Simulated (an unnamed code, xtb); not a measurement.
C4H5F3O: 10 structures ranked

10 gas-phase structures of C4H5F3O, from a drawn sample of its isomers (lower ones may exist). Each was relaxed with GFN2-xTB; where two conformers were screened, the lower at r2SCAN-D4/def2-SVP//GFN2-xTB is listed:

A. `C[C@H](F)O/C(F)=C\F`, a singlet
B. `C=C(F)O[C@H](F)CF`, a singlet
C. `FC[C@@H]1OCC1(F)F`, a singlet
D. `C=C(C)OC(F)(F)F`, a singlet
E. `O=CCCC(F)(F)F`, a singlet
F. `F[C@@H]1C[C@@H](F)[C@@H](F)O1`, a singlet
G. `FC(F)[C@@H]1OC[C@@H]1F`, a singlet
H. `CO/C=C\C(F)(F)F`, a singlet
I. `FCC1(CF)O[C@@H]1F`, a singlet
J. `FC(F)[C@@H]1CO[C@@H]1F`, a singlet

Problem. Estimate their order in r2SCAN-D4/def2-SVP//GFN2-xTB energy at these geometries, lowest first.

Solution. Calculated order at r2SCAN-D4/def2-SVP//GFN2-xTB: E (0.0), D (9.7), F (10.1), H (23.4), J (29.2), B (36.1), A (36.6), C (38.6), G (39.8), I (43.0) kcal/mol. Less than 1 kcal/mol parts D and F; B and A, so the order within those pairs means little.

Energies above the lowest of each column, in kcal/mol; the last columns are at r2SCAN-D4/def2-SVP geometries and were run for some of them only (a dash: not run or not comparable):

```csv
structure,GFN2-xTB,HF/STO-3G,r2SCAN-D4/def2-SVP//GFN2-xTB,r2SCAN-D4/def2-SVP,CCSD(T)/def2-SVP + ΔMP2/def2-TZVPP
E,14.9,19.2,0.0,0.0,0.0
D,9.6,27.2,9.7,9.0,10.5
F,0.0,0.0,10.1,10.2,7.2
H,23.3,37.6,23.4,–,–
J,20.5,21.7,29.2,–,–
B,24.4,44.7,36.1,–,–
A,24.2,40.6,36.6,–,–
C,24.0,23.3,38.6,–,–
G,26.3,26.8,39.8,–,–
I,25.6,45.3,43.0,–,–
```

CCSD(T)/def2-SVP + ΔMP2/def2-TZVPP puts E lowest of those it was run on; GFN2-xTB picks F, HF/STO-3G picks F. CCSD(T)/def2-SVP + ΔMP2/def2-TZVPP orders those it was run on as E (0.0), F (7.2), D (10.5) kcal/mol. Flexible structures stand in one conformer each, not always the lowest. Frequencies (GFN2-xTB) were run for D, E, F alone. The ΔMP2 step shifts differences by up to 6.3 kcal/mol, which makes them less sure. ΔMP2 is the change of the MP2 energy from the smaller to the larger basis.

Over these structures GFN2-xTB departs from r2SCAN-D4/def2-SVP//GFN2-xTB by 7.3 kcal/mol on average once a common shift is removed. The r2SCAN-D4/def2-SVP//GFN2-xTB energy: about 1.6 s on a shared host (unnamed code, xtb 6.7.1).

Hardware used for the timed runs behind this: 4 threads of Arm Neoverse V2. The machines were shared with other jobs. The unnamed code was a development build.
